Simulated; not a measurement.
`O[SiH](F)[SiH2]Br` + `F[SiH2]NC[SiH3]` → `O[SiH](F)N[SiH2]F` + `[SiH3]C[SiH2]Br`  (redistribution)

Calculated with an electronic-structure code (gas phase, PBE0-D4/def2-TZVP geometries, no zero-point term in ΔE). CBS: MP2 limit from def2 TZ/QZ plus the TZ coupled-cluster correction, frozen cores. Functionals use def2-TZVPP. B3LYP here is the variant with VWN-RPA as its local correlation; programs differ in this. For Br outer-core shells are correlated without core-valence functions, which leaves a few kJ/mol of doubt a bond. Scalar relativity is left out up to krypton. One conformer a species, not always the lowest.

| level | ΔE (eV) |
| --- | --- |
| r2SCAN-D4 | -2.04 |
| PBE0-D4 | -1.90 |
| B3LYP-D4 | -1.94 |
| B2PLYP | -2.08 |
| HF/def2-TZVPP | -2.24 |
| CCSD(T)/def2-TZVPP | -2.10 |
| SCS-MP2/def2-QZVPP | -2.19 |
| MP2/CBS(def2) | -2.22 |

Problem. What does CCSD(T)/CBS give? (Best estimate.)

Solution. The calculation gave: -2.10 eV. The listed levels differ from it by 0.06, 0.20, 0.16, 0.02, -0.14, 0.00, -0.09, -0.12 eV.

Largest T1 diagnostic among the species: 0.012.

From PBE to PBE0 (25 % exact exchange), in def2-TZVPP and without D4, ΔE moves by −0.14 eV. The D4 term adds +0.04 eV with B3LYP and +0.02 eV with PBE0; it sums over pairs of atoms, weighted by their polarisabilities, and B3LYP, whose exchange is more repulsive, gets the larger term.

CCSD(T)/CBS has its own doubt, a few kJ/mol and more with outer-core shells, so smaller differences from it don't rank the levels.

Wall-clock times of runs on species here (9 to 13 atoms): PBE0-D4/def2-TZVPP single point (4 runs), 2.2 to 4.2 s each on 2 to 4 threads, plus one NVIDIA H100 GPU for one of the runs; PBE0-D4/def2-TZVP vibrational analysis, 3 min on 4 threads. They ran on various AMD EPYC, Arm Neoverse and Intel Xeon processors (where recorded). Some hosts and some GPUs were shared, so the times are rough. The program was a development build.
